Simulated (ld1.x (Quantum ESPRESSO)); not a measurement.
polonium: TM pseudisation with PW91, scalar-relativistic reference atom.

Input for ld1.x (Quantum ESPRESSO) 7.5:

```
&input
   title='Po', zed=84., rel=1, dft='PW91', iswitch=3,
   config='[Xe] 4f14 5d10 6s2 6p4',
   nld=2, rlderiv=1.85, eminld=-3.0, emaxld=5.0, deld=0.02
 /
 &inputp
   pseudotype=2, tm=.true., lloc=0,
   nlcc=.true., rcore=1.25,
   file_pseudopw='Po.UPF', file_wfcaegen='ae.wfc', file_wfcncgen='nc.wfc', file_beta='beta', file_chi='chi'
 /
2
6P  2  1   4.00   0.00  1.70  1.70  0.0
6S  1  0   2.00   0.00  1.40  1.40  0.0
 &test
   configts(1)='6s2 6p4'
 /
```

Command:

```bash
ld1.x < Po.in > Po.out
```

The program printed (shortened: banner, matrices, multipoles, cross overlaps and the repeated all-electron block are left out):

```
Program LD1 v.7.5
     --------------------------- All-electron run ----------------------------

     Po
     scalar relativistic calculation

     atomic number is 84.00
     dft =PW91   lsd =0 sic =0 latt =0  beta=0.20 tr2=1.0E-14
     Exchange-correlation= PW91
                           (   1   4   2   2   0   0   0)
     mesh =1283 r(mesh) =  98.90732 a.u. xmin = -7.00 dx = 0.01250
     1 Ry =  13.60569312 eV, c = 137.03599908

     n l     nl                  e(Ry)          e(Ha)          e(eV)
     1 0     1S 1( 2.00)     -6857.2532     -3428.6266    -93297.6829
     2 0     2S 1( 2.00)     -1237.6019      -618.8010    -16838.4318
     2 1     2P 1( 6.00)     -1055.3692      -527.6846    -14359.0295
     3 0     3S 1( 2.00)      -300.3654      -150.1827     -4086.6797
     3 1     3P 1( 6.00)      -248.5059      -124.2529     -3381.0944
     4 0     4S 1( 2.00)       -69.8535       -34.9267      -950.4051
     4 1     4P 1( 6.00)       -52.8712       -26.4356      -719.3493
     3 2     3D 1(10.00)      -197.3103       -98.6551     -2684.5434
     5 0     5S 1( 2.00)       -12.6413        -6.3207      -171.9941
     5 1     5P 1( 6.00)        -7.8081        -3.9041      -106.2350
     4 2     4D 1(10.00)       -33.7366       -16.8683      -459.0092
     4 3     4F 1(14.00)       -12.7320        -6.3660      -173.2272
     5 2     5D 1(10.00)        -2.4447        -1.2224       -33.2622
     6 0     6S 1( 2.00)        -1.2485        -0.6242       -16.9864
     6 1     6P 1( 4.00)        -0.4170        -0.2085        -5.6736

     final scf error:  4.8E-15 reached in  28 iterations

     Etot =  -44389.382601 Ry,  -22194.691301 Ha, -603948.317591 eV

     Ekin =   50557.013091 Ry,   25278.506545 Ha,  687863.205331 eV
     Encl = -111115.360071 Ry,  -55557.680036 Ha,-1511801.490383 eV
     Eh   =   16978.496823 Ry,    8489.248411 Ha,  231004.217457 eV
     Exc  =    -809.532443 Ry,    -404.766222 Ha,  -11014.249996 eV

     normalization and overlap integrals

     s(1S/1S) =  1.000000  <r> =   0.0155  <r2> =    0.0003  r(max) =   0.0095
     s(2S/2S) =  1.000000  <r> =   0.0654  <r2> =    0.0051  r(max) =   0.0554
     s(2P/2P) =  1.000000  <r> =   0.0597  <r2> =    0.0044  r(max) =   0.0465
     s(3S/3S) =  1.000000  <r> =   0.1687  <r2> =    0.0326  r(max) =   0.1563
     s(3P/3P) =  1.000000  <r> =   0.1711  <r2> =    0.0340  r(max) =   0.1563
     s(4S/4S) =  1.000000  <r> =   0.3700  <r2> =    0.1544  r(max) =   0.3479
     s(4P/4P) =  1.000000  <r> =   0.3954  <r2> =    0.1775  r(max) =   0.3703
     s(3D/3D) =  1.000000  <r> =   0.1551  <r2> =    0.0281  r(max) =   0.1280
     s(5S/5S) =  1.000000  <r> =   0.8090  <r2> =    0.7326  r(max) =   0.7552
     s(5P/5P) =  1.000000  <r> =   0.9207  <r2> =    0.9543  r(max) =   0.8346
     s(4D/4D) =  1.000000  <r> =   0.4143  <r2> =    0.1979  r(max) =   0.3750
     s(4F/4F) =  1.000000  <r> =   0.4290  <r2> =    0.2190  r(max) =   0.3351
     s(5D/5D) =  1.000000  <r> =   1.1749  <r2> =    1.5916  r(max) =   0.9942
     s(6S/6S) =  1.000000  <r> =   2.0538  <r2> =    4.7656  r(max) =   1.7890
     s(6P/6P) =  1.000000  <r> =   2.8206  <r2> =    9.1962  r(max) =   2.2972

     ------------------------ End of All-electron run ------------------------

     --------------------- Generating NC pseudopotential ---------------------

      Generating local pot.: lloc=0, matching radius rcloc =   1.4000

      Computing core charge for nlcc:

       r > 1.26 : true rho core
       r < 1.26 : rho core = a sin(br)/r    a=  18.72  b=   2.04

      Integrated core pseudo-charge :  16.77

      Wfc   6P  rcut= 1.681  Using Troullier-Martins method

     ------------------- End of pseudopotential generation -------------------

     Computing logarithmic derivative in   1.84587
     Computing logarithmic derivative in   1.84587
     Computing the partial wave expansion
       no projector for channel:   0
     R is outside the sphere for l=    1 j= 0.00

     ---------------------- Testing the pseudopotential ----------------------

     Po
     scalar relativistic calculation

     atomic number is 84.00   valence charge is  6.00
     dft =PW91   lsd =0 sic =0 latt =0  beta=0.20 tr2=1.0E-14
     mesh =1283 r(mesh) =  98.90732 xmin = -7.00 dx = 0.01250

     n l     nl             e AE (Ry)        e PS (Ry)    De AE-PS (Ry)
     1 0     6S   1( 2.00)       -1.24848       -1.24846       -0.00002
     2 1     6P   1( 4.00)       -0.41701       -0.41699       -0.00001

     eps = 7.6E-15  iter = 17

     Etot =  -44389.382601 Ry,  -22194.691301 Ha, -603948.317591 eV
     Etotps =   -44.275868 Ry,     -22.137934 Ha,    -602.403866 eV

     Ekin =       5.488804 Ry,       2.744402 Ha,      74.678988 eV
     Encl =     -29.532708 Ry,     -14.766354 Ha,    -401.812957 eV
     Ehrt =      12.707948 Ry,       6.353974 Ha,     172.900437 eV
     Ecxc =     -32.733056 Ry,     -16.366528 Ha,    -445.355921 eV
     (Ecc =     -28.040657 Ry,     -14.020328 Ha,    -381.512571 eV)
     Epseu=      -0.206856 Ry,      -0.103428 Ha,      -2.814413 eV

     ---------------------- End of pseudopotential test ----------------------
```

Note: ghost state, extra bound levels that the all-electron valence spectrum of the same l lacks: p at -900.6 eV. A true bound ghost makes a file unfit for plane-wave use.

Generation and configuration tests took about 1.7 s on one core of a shared server CPU.

Transferability test of the new file with ld1.x, input:

```
&input
   title='Po', zed=84., rel=1, dft='PW91', iswitch=2,
   config='[Xe] 4f14 5d10 6s2 6p4'
 /
 &test
   file_pseudo='Po.UPF', nconf=8,
   configts(1)='6s2 6p4',
   configts(2)='6s2 6p3',
   configts(3)='6s2 6p2',
   configts(4)='6s2 6p1',
   configts(5)='6s2 6p4.3',
   configts(6)='6s1 6p5',
   configts(7)='6s2 6p0',
   configts(8)='6s0 6p6'
 /
```

```bash
ld1.x < Po.test.in > Po.test.out
```

Pseudopotential blocks of its output, shortened (energy terms left out):

```
     ---------------------- Testing the pseudopotential ----------------------

     n l     nl             e AE (Ry)        e PS (Ry)    De AE-PS (Ry)
     1 0     6S   1( 2.00)       -1.24848       -1.24846       -0.00002
     2 1     6P   1( 4.00)       -0.41701       -0.41699       -0.00001

     eps = 2.2E-15  iter = 28

     Etot =  -44389.382601 Ry,  -22194.691301 Ha, -603948.317590 eV
     Etotps =   -44.275867 Ry,     -22.137933 Ha,    -602.403859 eV

     ---------------------- End of pseudopotential test ----------------------

          ---------------------- Testing the pseudopotential ----------------------

     n l     nl             e AE (Ry)        e PS (Ry)    De AE-PS (Ry)
     1 0     6S   1( 2.00)       -1.84271       -1.84460        0.00188
     2 1     6P   1( 3.00)       -0.95826       -0.95919        0.00093

     eps = 9.2E-15  iter = 25

     Etot =  -44388.701328 Ry,  -22194.350664 Ha, -603939.048390 eV
     Etotps =   -43.593944 Ry,     -21.796972 Ha,    -593.125828 eV
     dEtot_ae =       0.681274 Ry
     dEtot_ps =       0.681923 Ry,   Delta E=      -0.000649 Ry

     ---------------------- End of pseudopotential test ----------------------

          ---------------------- Testing the pseudopotential ----------------------

     n l     nl             e AE (Ry)        e PS (Ry)    De AE-PS (Ry)
     1 0     6S   1( 2.00)       -2.50436       -2.51131        0.00695  !
     2 1     6P   1( 2.00)       -1.56114       -1.56527        0.00412

     eps = 7.9E-15  iter = 33

     Etot =  -44387.446632 Ry,  -22193.723316 Ha, -603921.977389 eV
     Etotps =   -42.336348 Ry,     -21.168174 Ha,    -576.015364 eV
     dEtot_ae =       1.935969 Ry
     dEtot_ps =       1.939519 Ry,   Delta E=      -0.003550 Ry

     ---------------------- End of pseudopotential test ----------------------

          ---------------------- Testing the pseudopotential ----------------------

     n l     nl             e AE (Ry)        e PS (Ry)    De AE-PS (Ry)
     1 0     6S   1( 2.00)       -3.21593       -3.23276        0.01683  !
     2 1     6P   1( 1.00)       -2.21059       -2.22167        0.01109  !

     eps = 8.9E-15  iter = 18

     Etot =  -44385.565167 Ry,  -22192.782584 Ha, -603896.378760 eV
     Etotps =   -40.446719 Ry,     -20.223360 Ha,    -550.305652 eV
     dEtot_ae =       3.817434 Ry
     dEtot_ps =       3.829148 Ry,   Delta E=      -0.011714 Ry

     ---------------------- End of pseudopotential test ----------------------

          ---------------------- Testing the pseudopotential ----------------------

     n l     nl             e AE (Ry)        e PS (Ry)    De AE-PS (Ry)
     1 0     6S   1( 2.00)       -1.08784       -1.08766       -0.00018
     2 1     6P   1( 4.30)       -0.27047       -0.27042       -0.00005

     eps = 9.0E-15  iter = 17

     Etot =  -44389.485452 Ry,  -22194.742726 Ha, -603949.716941 eV
     Etotps =   -44.378760 Ry,     -22.189380 Ha,    -603.803790 eV
     dEtot_ae =      -0.102850 Ry
     dEtot_ps =      -0.102893 Ry,   Delta E=       0.000043 Ry

     ---------------------- End of pseudopotential test ----------------------

          ---------------------- Testing the pseudopotential ----------------------

     n l     nl             e AE (Ry)        e PS (Ry)    De AE-PS (Ry)
     1 0     6S   1( 1.00)       -1.32031       -1.32428        0.00397
     2 1     6P   1( 5.00)       -0.46410       -0.46474        0.00064

     eps = 7.3E-15  iter = 44

     Etot =  -44388.538766 Ry,  -22194.269383 Ha, -603936.836630 eV
     Etotps =   -43.430296 Ry,     -21.715148 Ha,    -590.899282 eV
     dEtot_ae =       0.843835 Ry
     dEtot_ps =       0.845571 Ry,   Delta E=      -0.001736 Ry

     ---------------------- End of pseudopotential test ----------------------

          ---------------------- Testing the pseudopotential ----------------------

     n l     nl             e AE (Ry)        e PS (Ry)    De AE-PS (Ry)
     1 0     6S   1( 2.00)       -3.96728       -4.00045        0.03317  !
     2 1     6P   1( 0.00)       -2.89937       -2.92225        0.02288  !

     eps = 7.5E-15  iter =104

     Etot =  -44383.014685 Ry,  -22191.507343 Ha, -603861.677679 eV
     Etotps =   -37.878347 Ry,     -18.939173 Ha,    -515.361162 eV
     dEtot_ae =       6.367916 Ry
     dEtot_ps =       6.397520 Ry,   Delta E=      -0.029604 Ry

     ---------------------- End of pseudopotential test ----------------------

          ---------------------- Testing the pseudopotential ----------------------

     n l     nl             e AE (Ry)        e PS (Ry)    De AE-PS (Ry)
     1 0     6S   1( 0.00)       -1.38765       -1.39726        0.00961  !
     2 1     6P   1( 6.00)       -0.50833       -0.50997        0.00163

     eps = 2.1E-15  iter = 12

     Etot =  -44387.671031 Ry,  -22193.835516 Ha, -603925.030493 eV
     Etotps =   -42.556902 Ry,     -21.278451 Ha,    -579.016143 eV
     dEtot_ae =       1.711570 Ry
     dEtot_ps =       1.718965 Ry,   Delta E=      -0.007395 Ry

     ---------------------- End of pseudopotential test ----------------------
```
